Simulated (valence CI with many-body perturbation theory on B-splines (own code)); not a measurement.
# Energy levels of Ac82+

Method: configuration interaction combined with many-body perturbation theory (CI+MBPT): five valence electrons over a frozen Dirac-Fock core [He], radial functions for each j: 9 s, 9 p, 8 d, 6 f, 3 g, 1 h, with the one-electron correlation potential Σ1 (screened to all orders), the two-electron term Σ2, the three-electron term Σ3, Breit, model QED; selected single and double excitations, second order for the rest (own B-spline code, finite nucleus).

The last digits are not significant, and no measured levels were compared; by estimate large intervals hold to a few tenths of a per cent, small ones and those within an open d or f shell to about a per cent. Among the levels kept, up to 1200 cm⁻¹ of a level comes from second order outside the variational space, and about a tenth of that is noise between levels of different J, which matters for small intervals.

Levels 46 to 76 of 76, with energies above the lowest level, (2s^2 2p1/2^2 2p3/2) J=3/2. "Leading %" is the weight of the configuration and term that name the level; weights of strongly mixed levels are sums over their largest components and can fall short. In the jj column 3d3/2^4 stands for four electrons in 3d with j = 3/2. Lifetimes count E1, E2, E3, M1 and M2 decay at the calculated energies, and are blank where another channel may lead or the interval is too uncertain; long ones can be off by a factor of two.

```csv
No.,Configuration,Term,J,E (eV),Leading %,Leading jj,Lifetime
46,2s2 2p2 3d,4D,1/2,17323,78,2s^2 2p1/2 2p3/2 3d3/2 (100 %),1.48 fs
47,2s2 2p2 3d,2G,7/2,17330,57,2s^2 2p1/2 2p3/2 3d3/2 (100 %),7.86 fs
48,2s2 2p2 3d,2D,5/2,17348,38,2s^2 2p1/2 2p3/2 3d3/2 (99 %),231 as
49,2s2 2p2 3d,2D,3/2,17354,47,2s^2 2p1/2 2p3/2 3d3/2 (100 %),227 as
50,2s2 2p2 3d,2P,1/2,17367,40,2s^2 2p1/2 2p3/2 3d3/2 (100 %),217 as
51,2s2 2p2 3d,4D,7/2,17540,45,2s^2 2p1/2 2p3/2 3d5/2 (95 %),22.0 fs
52,2s2 2p2 3d,2G,9/2,17561,66,2s^2 2p1/2 2p3/2 3d5/2 (100 %),1.39 ps
53,2s2 2p2 3d,2P,3/2,17564,43,2s^2 2p1/2 2p3/2 3d5/2 (98 %),430 as
54,2s2 2p2 3d,2F,5/2,17567,44,2s^2 2p1/2 2p3/2 3d5/2 (100 %),341 as
55,2s2 2p2 3d,2D,5/2,17583,53,2s^2 2p1/2 2p3/2 3d5/2 (96 %),220 as
56,2s2 2p2 3d,2F,7/2,17591,65,2s^2 2p1/2 2p3/2 3d5/2 (92 %),210 as
57,2s2 2p2 3d,2D,3/2,17603,54,2s^2 2p1/2 2p3/2 3d5/2 (92 %),307 as
58,2s 2p3 3p,4D,7/2,17609,43,2s 2p1/2^2 2p3/2 3p3/2 (87 %),2.60 fs
59,2s2 2p2 3d,2P,1/2,17610,55,2s^2 2p1/2 2p3/2 3d5/2 (99 %),282 as
60,2s 2p3 3p,2P,3/2,17621,30,2s 2p1/2^2 2p3/2 3p3/2 (90 %),1.17 fs
61,2s 2p3 3p,4P,5/2,17644,37,2s 2p1/2^2 2p3/2 3p3/2 (97 %),1.50 fs
62,2s 2p3 3p,2P,1/2,17649,41,2s 2p1/2^2 2p3/2 3p3/2 (100 %),1.03 fs
63,2s 2p3 3p,2D,5/2,17730,34,2s 2p1/2^2 2p3/2 3p3/2 (99 %),1.81 fs
64,2s 2p3 3d,4D°,5/2,17733,30,2s 2p1/2^2 2p3/2 3d3/2 (100 %),2.72 fs
65,2s 2p3 3d,4D°,3/2,17741,30,2s 2p1/2^2 2p3/2 3d3/2 (100 %),1.34 fs
66,2s 2p3 3d,2F°,7/2,17743,28,2s 2p1/2^2 2p3/2 3d3/2 (99 %),7.64 fs
67,2s 2p3 3d,4P°,1/2,17749,47,2s 2p1/2^2 2p3/2 3d3/2 (100 %),2.86 fs
68,2s 2p3 3p,2P,3/2,17753,38,2s 2p1/2^2 2p3/2 3p3/2 (99 %),2.07 fs
69,2s 2p3 3p,4P,1/2,17759,37,2s 2p1/2^2 2p3/2 3p3/2 (99 %),7.09 fs
70,2s 2p3 3d,2D°,3/2,17849,40,2s 2p1/2^2 2p3/2 3d3/2 (98 %),1.87 fs
71,2s 2p3 3d,2F°,5/2,17853,38,2s 2p1/2^2 2p3/2 3d3/2 (100 %),3.60 fs
72,2s 2p3 3d,4D°,1/2,17866,45,2s 2p1/2^2 2p3/2 3d3/2 (100 %),1.40 fs
73,2s 2p3 3d,4F°,9/2,17959,52,2s 2p1/2^2 2p3/2 3d5/2 (100 %),1.49 ps
74,2s 2p3 3d,4D°,5/2,17991,29,2s 2p1/2^2 2p3/2 3d5/2 (100 %),357 as
75,2s 2p3 3d,4D°,7/2,17996,41,2s 2p1/2^2 2p3/2 3d5/2 (99 %),231 as
76,2s 2p3 3d,2D°,3/2,18009,32,2s 2p1/2^2 2p3/2 3d5/2 (98 %),354 as
```

Cost: the calculation behind this took 91 s of wall time on one thread of AMD EPYC 9R45 (Zen 5). The host was shared, so the time is rough.
